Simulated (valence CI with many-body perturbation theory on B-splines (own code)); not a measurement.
**Level structure of No⁷⁰⁺**

Method: configuration interaction combined with many-body perturbation theory (CI+MBPT): four valence electrons over a frozen Dirac-Fock core [Ar] 3d10, radial functions for each j: 11 s, 11 p, 9 d, 7 f, 5 g, 2 h, 1 i, with the one-electron correlation potential Σ1, the two-electron term Σ2, the three-electron term Σ3, Breit, model QED; selected CI, second order for the rest (own B-spline code, finite nucleus).

No measured spectrum was set against this ion. As an estimate, large intervals hold to a few tenths of a per cent, small ones and those within an open d or f shell to about a per cent.

Levels 46 to 71 of 71, with energies above the lowest level, (4s^2 4p1/2^2) J=0. "Leading %" is the weight of the configuration and term that name the level; weights of strongly mixed levels are sums over their largest components and can fall short. In the jj column 3d3/2^4 stands for four electrons in 3d with j = 3/2. Lifetimes count E1, E2, E3, M1 and M2 decay at the calculated energies, and are blank where another channel may lead or the interval is too uncertain; long ones can be off by a factor of two.

```tsv
No.	Configuration	Term	J	E (Ry)	Leading %	Lifetime	Leading jj	g
46	4s 4p2 4d	3D	3	113.91	26	73.1 fs	4s 4p1/2 4p3/2 4d3/2 (98 %)	1.136
47	4s 4p2 4d	3D	1	114.01	20	71.1 fs	4s 4p1/2 4p3/2 4d3/2 (99 %)	1.245
48	4s 4p2 4d	3D	2	114.16	30	56.8 fs	4s 4p1/2 4p3/2 4d3/2 (95 %)	1.348
49	4s 4p2 4d	3D	1	114.27	38	72.8 fs	4s 4p1/2 4p3/2 4d3/2 (99 %)	1.197
50	4s 4p2 4d	3G	3	114.28	30	74.1 fs	4s 4p1/2 4p3/2 4d3/2 (98 %)	1.063
51	4s 4p2 4d	3D	1	115.78	39	37.1 fs	4s 4p1/2 4p3/2 4d3/2 (98 %)	0.996
52	4s 4p2 4d	3F	2	115.98	31	37.5 fs	4s 4p1/2 4p3/2 4d3/2 (90 %)	0.994
53	4s 4p2 4d	3P	0	116.10	69	41.7 fs	4s 4p1/2 4p3/2 4d3/2 (84 %)	
54	4s 4p2 4d	5D	4	119.03	46	16.1 ps	4s 4p1/2 4p3/2 4d5/2 (100 %)	1.381
55	4s 4p2 4d	3G	5	120.24	63	24.3 ps	4s 4p1/2 4p3/2 4d5/2 (99 %)	1.260
56	4s 4p2 4d	3P	2	120.30	35	401 fs	4s 4p1/2 4p3/2 4d5/2 (98 %)	1.368
57	4s2 4d2	3F	2	120.90	60	32.1 fs	4s^2 4d3/2^2 (87 %)	0.807
58	4s 4p2 4d	3F	3	120.93	41	500 fs	4s 4p1/2 4p3/2 4d5/2 (98 %)	1.284
59	4s 4p2 4d	3D	3	121.42	62	327 fs	4s 4p1/2 4p3/2 4d5/2 (98 %)	1.296
60	4s 4p2 4d	3P	1	121.54	34	565 fs	4s 4p1/2 4p3/2 4d5/2 (97 %)	1.158
61	4s 4p2 4d	3F	4	121.71	39	454 fs	4s 4p1/2 4p3/2 4d5/2 (96 %)	1.158
62	4s 4p2 4d	1D	2	121.86	34	209 fs	4s 4p1/2 4p3/2 4d5/2 (92 %)	1.085
63	4s2 4d2	3P	0	122.00	57	30.6 fs	4s^2 4d3/2^2 (90 %)	
64	4s 4p2 4d	3D	3	122.22	42	92.3 fs	4s 4p1/2 4p3/2 4d5/2 (98 %)	1.235
65	4s 4p2 4d	3F	4	122.43	57	142 fs	4s 4p1/2 4p3/2 4d5/2 (94 %)	1.173
66	4s 4p2 4d	3D	1	122.56	38	196 fs	4s 4p1/2 4p3/2 4d5/2 (96 %)	0.931
67	4s 4p2 4d	3S	1	123.26	29	189 fs	4s 4p1/2 4p3/2 4d5/2 (97 %)	1.325
68	4s 4p2 4d	3P	0	123.30	50	288 fs	4s 4p1/2 4p3/2 4d5/2 (94 %)	
69	4s 4p2 4d	3D	2	123.41	39	112 fs	4s 4p1/2 4p3/2 4d5/2 (95 %)	1.161
70	4s 4p2 4d	1F	3	123.54	45	106 fs	4s 4p1/2 4p3/2 4d5/2 (95 %)	1.063
71	4s 4p2 4d	3P	2	123.74	43	85.9 fs	4s 4p1/2 4p3/2 4d5/2 (96 %)	1.180
```

Timing: the run behind this took 3 min (wall time) on one thread of Intel Xeon 6975P-C (Granite Rapids). The host was shared, so the time is rough.
